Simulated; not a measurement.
Species: HClSi, SMILES `[SiH]Cl` (charge 0, multiplicity 3).

Give a relaxed geometry from PBE0-D3(BJ)/def2-TZVP run with an electronic-structure code.

Several could match; the one computed here: the end point of this relaxation (other conformers can exist; outside a Z-matrix the atoms follow the SMILES, hydrogens last).
Bonded distances (Å): Si1–Cl2 2.047, Si1–H3 1.491. Angles (°): Cl2–Si1–H3 115.5.
